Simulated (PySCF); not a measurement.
**Telling isomers of C₅H₉ClSi apart by NMR**

- σ from GIAO-PBE0/pcSseg-1
- GFN2-xTB structure
- run in PySCF
- rapidly exchanging positions averaged, non-relativistic Hamiltonian, single conformer, isolated molecule

δ = σ(ref) − σ, references computed at the same level: ¹H (σ = 31.72 ppm), ¹³C (σ = 186.93 ppm) against TMS. Where no couplings were computed, multiplicities follow the n + 1 count of equivalent neighbours, and m marks all less simple cases (inequivalent or close neighbours, rings, F or P nearby). Shifts are as computed. Against solution values, carbons near 30 ppm lie about +3 ppm off and those near 130 ppm about +5 ppm; carbons on Cl a further +6 ppm. Of 1211 compounds with measured shifts, 218 miss one by over three times the rms of a fit or turn the order of signals round; such compounds aren't used in these exercises. Carbons bonded to Cl come out too deshielded.

(1) Tabulate the signals of `Cl[Si@@H]1CC=CCC1`, `C#C[C@](C)(Cl)[SiH2]C` and their relative energies.

(2) What is the quickest way to tell Cl[Si@@H]1CC=CCC1 from C#C[C@](C)(Cl)[SiH2]C?

Results:

(1) 
```tsv
SMILES	carbon types	δC	δH	E rel. (kcal/mol)
Cl[Si@@H]1CC=CCC1	2×CH 3×CH2	137.0, 133.2, 27.0, 19.6, 15.4	6.03 (m, 1H), 5.98 (m, 1H), 5.31 (m, 1H), 2.57 (m, 1H), 2.33 (m, 1H), 1.90 (m, 1H), 1.68 (m, 1H), 1.23 (m, 1H), 1.13 (m, 1H)	0.0
C#C[C@](C)(Cl)[SiH2]C	2×C 1×CH 2×CH3	90.4, 84.9, 51.6, 32.2, -8.1	4.36 (m, 1H), 4.22 (m, 1H), 2.39 (s, 1H), 1.91 (s, 3H), 0.55 (m, 3H)	72.1
```

Energies are electronic energies at PBE0/pcSseg-1 on these geometries, without zero-point or thermal terms, each for the one conformer computed, which needn't be the lowest.

(2) Both give the same number of carbon signals, but DEPT or the intensities differ. The first has an allylic sp3 CH2 at 27.0 ppm, the second an alkyne carbon (C) at 90.4 ppm. Their most deshielded carbons lie at 137.0 and 90.4 ppm. In the proton spectra the most deshielded non-exchanging signals are 6.03 (m, 1H) and 4.36 (m, 1H).

Of two timed runs behind this (PBE0/pcSseg-1 NMR shielding; inputs of 16 atoms), the shorter took 28 s of wall time and the longer 48 s, on one thread of Arm Neoverse N1 or Arm Neoverse V1. The hosts were shared with other jobs.
